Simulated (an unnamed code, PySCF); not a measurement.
Gas-phase reaction R1 → P1 + P2, each structure at its B3LYP-D3(BJ)/def2-TZVP stationary point, reached from a drawn start (curvature not checked).
R1, F5Re (SMILES [F][Re]([F])([F])([F])[F]) (charge 0, multiplicity 3):
| atom | x (Å) | y (Å) | z (Å) |
|---|---|---|---|
| Re | 0.0000 | 0.0000 | 0.0001 |
| F | -0.0002 | 0.0064 | 1.9073 |
| F | 0.0000 | -0.0059 | -1.9071 |
| F | 1.8233 | -0.0138 | 0.0002 |
| F | -0.9002 | 1.5857 | -0.0054 |
| F | -0.9229 | -1.5725 | 0.0050 |
P1, F4Re (SMILES [F][Re]([F])([F])[F]) (charge 0, multiplicity 4, Z-matrix in Å and degrees):
```
Re
F 1 1.8730
F 1 1.8730 2 124.16
F 1 1.8730 2 124.15 3 -106.32
F 1 1.8730 2 82.94 4 -126.85
```
P2: F atom, charge 0, multiplicity 2.

P less R. No zero-point or thermal terms; open shells are unrestricted; no spin–orbit coupling. The spin states of the d-block species are the ones drawn and need not be the lowest.

Codes used: unnamed code (Gaussian basis) for Hartree–Fock, density functionals and correlated methods; PySCF for M06-2X. Each number belongs to the level named beside it. Elements past Kr take the def2 small-core potentials, without spin–orbit coupling.

Task: One of these levels gives 185.6 kJ/mol for the reaction energy. Which?
(A) B97M-V/def2-TZVPP
(B) M06-2X/def2-TZVPP
(C) HF/def2-SVP
(D) HF/def2-TZVPP

Result: C, HF/def2-SVP. The others give 212.9 (HF/def2-TZVPP), 449.8 (B97M-V/def2-TZVPP), 405.4 (M06-2X/def2-TZVPP)

The unnamed code is a quantum-chemistry and plane-wave program.
